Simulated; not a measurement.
All-electron atom: Rn in [Rn]. Calculated with a radial shooting solver on a logarithmic mesh with Libxc functionals: scalar-relativistic Kohn-Sham, HCTH/407, spin-unpolarised, spherical densities, point nucleus.

Local quantities along the radius. ELF = 1/(1 + alpha^2) is the electron localisation function; alpha = (tau - tau_W)/tau_unif compares the Pauli kinetic energy density with that of the uniform gas; s = |grad rho|/(2 (3 pi^2)^(1/3) rho^(4/3)) is the reduced gradient; -r V(r) is the screened charge that the Kohn-Sham potential presents (atomic units); 4 pi r^2 rho is in e/bohr. tau is taken from the large components.

r (bohr)    ELF    alpha       s  -r V(r)  4 pi r^2 rho
0.00107   1.000  0.02226  0.8978    85.38         17.26
0.00145   0.999  0.02537  0.7833    85.16         25.92
0.001949  0.999  0.03004  0.7054    84.86         37.64
0.002642  0.999  0.03777  0.6542    84.46         53.50
0.003581  0.997  0.05104  0.6290    83.92         72.85
0.004853  0.994  0.07562  0.6283    83.20         93.68
0.006577  0.984   0.1257  0.6518    82.25         111.7
0.008913  0.946   0.2390  0.6959    81.02         121.3
0.01208   0.793   0.5102  0.7366    79.43         118.9
0.01637   0.475    1.052  0.6893    77.38         109.8
0.02201   0.335    1.410  0.4733    74.93         109.8
0.02983   0.506   0.9879  0.2893    71.83         131.9
0.04043   0.724   0.6173  0.3241    68.03         161.1
0.05479   0.676   0.6920  0.4478    63.47         159.4
0.07426   0.386    1.262  0.4240    58.11         133.3
0.1006    0.467    1.069  0.2120    52.06         140.5
0.1364    0.708   0.6417  0.3105    45.38         155.9
0.1848    0.466    1.070  0.4779    38.27         113.1
0.2485    0.355    1.348  0.1949    31.21         93.50
0.3368    0.705   0.6469  0.2547    24.15         108.4
0.4565    0.565   0.8780  0.5218    17.95         70.31
0.6186    0.324    1.443  0.4351    12.85         36.15
0.8384    0.647   0.7393  0.3920    8.903         28.60
1.136     0.524   0.9531  0.6351    5.771         16.43
1.54      0.360    1.332  0.6302    3.557         8.021
2.087     0.654   0.7281  0.6366    2.176         4.951
2.806     0.735   0.6011   1.018    1.332         2.468
3.803     0.481    1.039   1.885   0.6709        0.7067
5.154     0.123    2.664   3.913   0.7353        0.1213
6.985     0.006    12.55   12.25   0.1857      0.008452

On this mesh the ELF has minima near r = 0.022, 0.086, 0.22, 0.62, 1.5 bohr, which separate the shells, and maxima near 0.047 (0.74), 0.14 (0.71), 0.34 (0.70), 0.98 (0.65), 2.4 (0.74).

The calculation behind this took 0.29 s of wall time on one thread (processor not recorded).
